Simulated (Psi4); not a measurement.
C$_{3}$H$_{8}$N, doublet, at a GFN2-xTB geometry.

Input for Psi4:
```
memory 2 GB

molecule mol {
0 2
C     1.838378    0.507686    0.145237
N     0.470152    0.430494    0.367500
C    -0.351183   -0.324369   -0.548644
C    -1.737169   -0.545382    0.044242
H     2.310593   -0.390535   -0.207466
H     2.387025    1.144895    0.812663
H     0.054203    1.310435    0.645959
H    -0.444851    0.178866   -1.525646
H     0.142965   -1.285158   -0.716877
H    -1.658030   -1.048781    1.004448
H    -2.338236   -1.156372   -0.623640
H    -2.244886    0.405585    0.193051
}

set {
  basis pcseg-1
  reference uks
}

energy('scan')
print_variables()
```

**Question.** What does this run give for the nuclear repulsion energy, dipole moment, total energy, number of basis functions, <S^2>?

**Answer.** 
The nuclear repulsion energy is 126.2372 Eh and the dipole moment is 1.16 D. The total energy is -173.702667 Ha and the number of basis functions is 96. The <S^2> comes out as 0.755.

These values belong to the state on which the SCF converged, which isn't shown to be the lowest.
